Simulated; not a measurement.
Values are calculated unless marked as measured or tabulated.
Mt I, configuration [Rn] 5f14 6d7 7s2 (a chosen configuration; the ground configuration is not known). Code: a radial shooting solver on a logarithmic mesh with Libxc functionals. Model: Dirac Kohn-Sham, AM05, spin-unpolarised, spherical densities, finite nucleus; open shells fill j = l - 1/2 first; Fermi nuclear charge, rms radius 6.02 fm (estimated from 0.836 A^(1/3) + 0.57 fm).

Unscreened Slater integrals over Kohn-Sham orbitals (cm^-1). Large and small components are both included.

integral          value
F0(6d5/2,6d5/2)   96006
F2(6d5/2,6d5/2)   49370
F4(6d5/2,6d5/2)   32431
F0(6d5/2,6d3/2)  100320
F2(6d5/2,6d3/2)   51615
G2(6d5/2,6d3/2)   51321
G4(6d5/2,6d3/2)   33839
F0(6d5/2,7s1/2)   81328
G2(6d5/2,7s1/2)   31641
F0(6d5/2,6p3/2)  113830
F2(6d5/2,6p3/2)   53668
G1(6d5/2,6p3/2)   60081
G3(6d5/2,6p3/2)   37430
F0(6d3/2,6d3/2)  105260
F2(6d3/2,6d3/2)   54712
F0(6d3/2,7s1/2)   83630
G2(6d3/2,7s1/2)   28486
F0(6d3/2,6p3/2)  121290
F2(6d3/2,6p3/2)   60036
G1(6d3/2,6p3/2)   71107
G3(6d3/2,6p3/2)   44259
F0(7s1/2,7s1/2)   73413
F0(7s1/2,6p3/2)   89801
G1(7s1/2,6p3/2)   12258
F0(6p3/2,6p3/2)  148500
F2(6p3/2,6p3/2)   81171

Cost: the run behind this took 0.2 s on one thread (processor not recorded).
